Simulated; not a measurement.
Pd(edt)2 (C₄H₄PdS₄), 13 atoms. Hardware: 4 threads of Intel Xeon on a shared host.

In the def2 sets Pd takes a core potential; there is no spin–orbit coupling. Correlated methods freeze 24 core orbitals; core or outer-core shells of Pd are correlated, in sets that lack core-valence functions.

(1) How many basis functions does each of these runs have, and roughly what does it cost? r2SCAN-D4/def2-TZVP, charge 1 doublet at the geometry of the charge 0 singlet, energy, from earlier orbitals; PBE0-D4/def2-TZVP, charge 0 triplet, energy, from earlier orbitals; PBE0-D4/def2-SVP, charge 0 unrestricted singlet, energy with a search over starts; r2SCAN-D4/def2-TZVP, charge 0 singlet, energy, from earlier orbitals; PBE0-D4/def2-TZVP, charge 1 doublet at the geometry of the charge 0 singlet, energy; PBE-D4/def2-TZVP, charge 0 unrestricted singlet, energy, from earlier orbitals; PBE0-D4/def2-SVP, charge 0 singlet, energy, from earlier orbitals; MP2/def2-TZVP, charge 0 singlet, energy, from earlier orbitals; RPA@PBE/def2-TZVP, charge 0 singlet, energy, from earlier orbitals; r2SCAN-D4/def2-SVP, charge 0 singlet, relaxation, 4 steps; r2SCAN-D4/def2-SVP, charge 0 triplet, relaxation, 5 steps; PBE0-D4/def2-TZVP, charge 0 singlet, energy, from earlier orbitals.

Answers

(1) Other jobs shared the machine, so times can vary by a factor of up to 3. A dash marks memory too small to be measured apart from the calling script's.

```tsv
run	functions	fitting or Cholesky vectors	wall time	peak host memory (GiB)
PBE0-D4/def2-SVP, charge 0 singlet, energy, from earlier orbitals	179	1764	9 s	0.58
r2SCAN-D4/def2-TZVP, charge 0 singlet, energy, from earlier orbitals	336	2299	22 s	0.79
PBE-D4/def2-TZVP, charge 0 unrestricted singlet, energy, from earlier orbitals	336	2299	23 s	0.84
PBE0-D4/def2-TZVP, charge 0 singlet, energy, from earlier orbitals	336	2385	29 s	1.5
r2SCAN-D4/def2-SVP, charge 0 singlet, relaxation, 4 steps	179	1968	32 s	–
RPA@PBE/def2-TZVP, charge 0 singlet, energy, from earlier orbitals	336	2260	33 s	1.4
PBE0-D4/def2-SVP, charge 0 unrestricted singlet, energy with a search over starts	179	1764	37 s	1.1
PBE0-D4/def2-TZVP, charge 0 triplet, energy, from earlier orbitals	336	2260	43 s	1.8
r2SCAN-D4/def2-TZVP, charge 1 doublet at the geometry of the charge 0 singlet, energy, from earlier orbitals	336	2299	52 s	0.97
r2SCAN-D4/def2-SVP, charge 0 triplet, relaxation, 5 steps	179	1968	59 s	–
PBE0-D4/def2-TZVP, charge 1 doublet at the geometry of the charge 0 singlet, energy	336	2260	66 s	1.9
MP2/def2-TZVP, charge 0 singlet, energy, from earlier orbitals	336	2260	2.1 min	1.8
```
